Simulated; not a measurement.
Problem. These are the eigenvalues of the occupied orbitals of an atom or ion with whole-number occupations (hartree). All-electron calculation, Dirac Kohn-Sham, PBEsol, spin-unpolarised, spherical densities, finite nucleus; Fermi nuclear charge, rms radius of each element as measured or else 0.836 A^(1/3) + 0.57 fm. Program: a radial shooting solver on a logarithmic mesh with Libxc functionals.

| orbital | eigenvalue |
|---|---|
| 1s1/2 | -3417.940 |
| 2s1/2 | -616.4714 |
| 2p1/2 | -592.9408 |
| 2p3/2 | -502.7289 |
| 3s1/2 | -149.6800 |
| 3p1/2 | -138.9541 |
| 3p3/2 | -118.6886 |
| 3d3/2 | -101.0339 |
| 3d5/2 | -96.75245 |
| 4s1/2 | -34.88038 |
| 4p1/2 | -30.18236 |
| 4p3/2 | -25.15104 |
| 4d3/2 | -17.48897 |
| 4d5/2 | -16.54990 |
| 4f5/2 | -6.58124 |
| 5s1/2 | -6.40649 |
| 4f7/2 | -6.36151 |
| 5p1/2 | -4.74798 |
| 5p3/2 | -3.74646 |
| 5d3/2 | -1.40005 |
| 5d5/2 | -1.27181 |
| 6p1/2 | -0.32650 |
| 6p3/2 | -0.22614 |

Which element is it, and in what charge state? The configuration may be excited. Open shells, if any, fill j = l - 1/2 first.

Solution. Z = 84, polonium, charge 0: Po in [Xe] 4f14 5d10 6p6. The list shows which subshells hold electrons but not how many an open one holds; the 1s level, -3417.9 hartree, gives Z - s = 82.7 by -(Z - s)^2/2, which with screening and relativity narrows Z to a few neighbours, and the depths of the outer levels then fix element, charge and occupations together.

The calculation behind this needed 0.16 s (wall time) on one thread of Arm Neoverse V2. The host was shared with other jobs, which can slow a run.
